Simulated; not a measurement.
System: B2N, net charge 0, doublet state. SMILES: [B][N][B]
Geometry from a B3LYP-D3(BJ)/def2-TZVP optimisation:
```
N
B 1 1.3108
B 1 1.3108 2 180.00
```
Charge 0, spin multiplicity 2.

Wanted: vertical ionisation energy (to the triplet state of charge +1; each state is the SCF solution reached for its spin; for the doublet the Hartree-Fock reference is unstable and T1 is 0.058), in eV. Frozen core in correlated methods unless marked; unrestricted references for open shells; no spin-orbit coupling. No relativistic terms. 

```
level                 program  vertical ionisation energy (eV)
--------------------  -------  -------------------------------
SVWN5/def2-TZVPD      unnamed                             9.32
PBE/def2-TZVPD        unnamed                             9.06
r2SCAN/def2-TZVPD     unnamed                              ___
B3LYP/def2-TZVPD      unnamed                             9.02
PBE0/def2-TZVPD       unnamed                             8.73
BHLYP/def2-TZVPD      unnamed                             8.51
CAM-B3LYP/def2-TZVPD  unnamed                             8.75
wB97M-V/def2-TZVPD    unnamed                              ___
wB97X-V/def2-TZVPD    unnamed                              ___
CCSD/aug-cc-pVDZ      unnamed                              ___
CCSD/aug-cc-pVTZ      unnamed                             8.71
CCSD(T)/aug-cc-pVDZ   unnamed                             8.75
CCSD(T)/aug-cc-pVTZ   unnamed                             8.84
```

Q: Some entries are withheld; supply them.

A: 
- r2SCAN/def2-TZVPD, vertical ionisation energy (eV): 8.69
- wB97M-V/def2-TZVPD, vertical ionisation energy (eV): 8.77
- wB97X-V/def2-TZVPD, vertical ionisation energy (eV): 8.66
- CCSD/aug-cc-pVDZ, vertical ionisation energy (eV): 8.63
